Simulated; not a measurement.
The same path of CH$_{5}$BrGe (8 atoms, charge 0, multiplicity 1) was run twice with different band settings. Lost on the way: Ge1–Br2, C3–H4. Made: Br2–H4.

All numbers below come from an electronic-structure code, RKS PBE-D4/def2-SVP.

Relaxed end points:

```xyz
8
Properties=species:S:1:pos:R:3
Ge -0.335 -0.644 -0.513
Br 1.458 -1.009 -1.973
C 0.183 0.769 0.739
H 1.090 0.465 1.295
H -1.546 -0.239 -1.393
H -0.605 -1.995 0.201
H -0.641 0.951 1.459
H 0.395 1.703 0.186
```

```xyz
8
Properties=species:S:1:pos:R:3
Ge -1.245 -0.526 -0.126
Br 2.864 -0.177 -0.835
C -0.102 0.674 0.571
H 1.490 0.068 -0.305
H -1.896 -0.319 -1.505
H -1.424 -1.927 0.489
H 0.329 0.523 1.573
H -0.017 1.683 0.139
```

Common settings: movable images 5; climbing image yes; spring 5.0 eV/Å²; optimiser quadratic models (default); start path through a guess of the saddle point; iteration limit 60; end points relaxed.

| run | force threshold |
| --- | --- |
| 1 | 0.05 eV/Å |
| 2 | 0.5 eV/Å |

Problem. What does each run give, and how far can it be trusted?

Solution. Run 1: converged after 16 iterations, highest image 2.912 eV above the first end. Neighbouring images differ by up to 1.6 eV, so the band resolves the path poorly. A vibrational analysis at the climbing image gives one clearly imaginary mode, 204i cm⁻¹: a first-order saddle point.
Run 2: converged after 5 iterations, highest image 2.867 eV above the first end. The threshold of 0.5 eV/Å is loose, so the images may lie well off the minimum-energy path. Neighbouring images differ by up to 1.8 eV, so the band resolves the path poorly. The order of the stationary point at the top wasn't checked.
The orbitals stay closed-shell, which can raise the energy where a bond breaks towards radicals; this wasn't checked here.

Wall times: PBE-D4/def2-SVP relaxation (2 runs, 8 atoms), 18 to 38 s each; PBE-D4/def2-SVP vibrational analysis, 50 s; PBE-D4/def2-SVP path search (2 runs, 8 atoms), 50 s to 2.1 min each. They ran on 2 threads of Arm Neoverse V1. Launch command: `dft run input.yaml --threads 2 --pin off --max-ram 3072MiB --backend cpu --events-out ev --progress --plain --runs-dir out`. Each time covers all that its run computed. The hosts were shared, so the times are rough. The program was a development build.
